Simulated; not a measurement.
Results of a calculation; reference values are marked as such.
All-electron atom: Co0.5+ in [Ar] 3d5.5 4s2 4p1 (fractional occupations, a model configuration). Code: a radial shooting solver on a logarithmic mesh with Libxc functionals. Model: scalar-relativistic Kohn-Sham, r2SCAN, spin-unpolarised, spherical densities, finite nucleus; meta-GGA in the generalised Kohn-Sham scheme; Fermi nuclear charge, rms radius 3.7875 fm.

Local quantities along the radius. ELF = 1/(1 + alpha^2) is the electron localisation function; alpha = (tau - tau_W)/tau_unif compares the Pauli kinetic energy density with that of the uniform gas; 4 pi r^2 rho is in e/bohr; r v_xc is r times the local exchange-correlation potential (hartree bohr, multiplicative part alone). tau is taken from the large components.

| r (bohr) | ELF | alpha | 4 pi r^2 rho | r v_xc |
|---|---|---|---|---|
| 0.003695 | 1.000 | 0.01766 | 2.079 | -0.1319 |
| 0.00485 | 1.000 | 0.01894 | 3.330 | -0.1595 |
| 0.006366 | 1.000 | 0.02096 | 5.231 | -0.1939 |
| 0.008356 | 0.999 | 0.02413 | 8.010 | -0.2364 |
| 0.01106 | 0.999 | 0.02939 | 11.99 | -0.2890 |
| 0.01451 | 0.999 | 0.03798 | 16.98 | -0.3489 |
| 0.01905 | 0.997 | 0.05331 | 22.71 | -0.4163 |
| 0.025 | 0.993 | 0.08309 | 28.22 | -0.4893 |
| 0.03308 | 0.978 | 0.1501 | 32.04 | -0.5690 |
| 0.04342 | 0.913 | 0.3078 | 32.46 | -0.6491 |
| 0.05699 | 0.676 | 0.6929 | 29.61 | -0.6343 |
| 0.07481 | 0.347 | 1.372 | 26.18 | -0.5470 |
| 0.09898 | 0.302 | 1.520 | 26.51 | -0.6936 |
| 0.1299 | 0.554 | 0.8965 | 31.88 | -0.8681 |
| 0.1705 | 0.785 | 0.5231 | 36.71 | -0.9965 |
| 0.2238 | 0.811 | 0.4830 | 33.22 | -1.060 |
| 0.2962 | 0.506 | 0.9886 | 21.90 | -0.8516 |
| 0.3888 | 0.168 | 2.223 | 14.46 | -0.8055 |
| 0.5103 | 0.439 | 1.131 | 15.99 | -1.074 |
| 0.6698 | 0.761 | 0.5607 | 18.22 | -1.260 |
| 0.8862 | 0.741 | 0.5908 | 13.78 | -1.245 |
| 1.163 | 0.459 | 1.087 | 7.014 | -0.9600 |
| 1.527 | 0.167 | 2.236 | 3.114 | -0.7590 |
| 2.004 | 0.271 | 1.639 | 1.909 | -0.8815 |
| 2.652 | 0.648 | 0.7375 | 1.308 | -0.8731 |
| 3.481 | 0.656 | 0.7241 | 0.6605 | -0.8040 |
| 4.569 | 0.304 | 1.511 | 0.2074 | -0.3157 |
| 5.997 | 0.035 | 5.275 | 0.03761 | -0.2308 |
| 7.934 | 0.002 | 23.60 | 0.003464 | -0.1353 |
| 10.41 | 0.000 | 146.4 | 0.0001593 | -0.04324 |

On this mesh the ELF has minima near r = 0.086, 0.39, 1.7 bohr, which separate the shells, and maxima near 0.20 (0.82), 0.77 (0.78), 3.0 (0.70).

Run time: the run behind this took 0.08 s of wall time on one thread of Arm Neoverse V2. The host was shared with other jobs.
